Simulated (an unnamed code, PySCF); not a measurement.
Energy difference R1 → P1, each structure at its B3LYP-D3(BJ)/def2-TZVP stationary point, reached from a drawn start; harmonic modes at that level show minima.
R1, F4H2OSi (SMILES F[Si](F)(F)F.O) (charge 0, multiplicity 1):
```xyz
8

Si    -0.5332     0.4387    -0.8780
F      0.4261     1.5040    -0.2334
F      0.2484    -0.6962    -1.6201
F     -1.3760     1.2043    -1.9680
F     -1.5671    -0.1271     0.1620
O      0.9444    -0.8779     1.1395
H      1.5168    -0.2419     1.5822
H      0.3406    -1.2038     1.8157
```
P1, F4H2OSi (SMILES F.O[Si](F)(F)F) (charge 0, multiplicity 1, Z-matrix in Å and degrees):
```
O
H 1 0.9623
Si 1 1.6231 2 120.54
F 3 1.5659 1 106.80 2 -179.98
F 3 1.5726 4 109.80 1 120.96
F 3 1.5726 4 109.80 1 -120.96
H 1 1.7864 2 109.61 3 -179.93
F 7 0.9352 1 172.18 2 0.09
```

P less R. No zero-point or thermal terms. One arrangement of each flexible species, with no search for the lowest. No counterpoise correction.

Frozen-core correlation throughout.

Codes used: unnamed code (Gaussian orbitals); PySCF for the D3/D4 terms. Each number belongs to the level named beside it.

PBE/def2-TZVPPD gives 223.6 meV for the reaction energy.

**Question.** Where do these levels fall relative to PBE: PBE-D3(BJ)/def2-TZVPPD, r2SCAN/def2-TZVPPD, PBE0/def2-TZVPPD, wB97M-V/def2-TZVPPD, B2PLYP/def2-TZVPPD, MP2/aug-cc-pV(Q+d)Z, CCSD(T)/aug-cc-pV(T+d)Z.

**Answer.** PBE-D3(BJ)/def2-TZVPPD 4.5; r2SCAN/def2-TZVPPD 90.6; PBE0/def2-TZVPPD 10.4; wB97M-V/def2-TZVPPD 73.8; B2PLYP/def2-TZVPPD 39.8; MP2/aug-cc-pV(Q+d)Z 49.1; CCSD(T)/aug-cc-pV(T+d)Z 62.8 meV. 7 of 7 lie above PBE; the widest gap is to r2SCAN/def2-TZVPPD.

The unnamed code is a quantum-chemistry and plane-wave program.
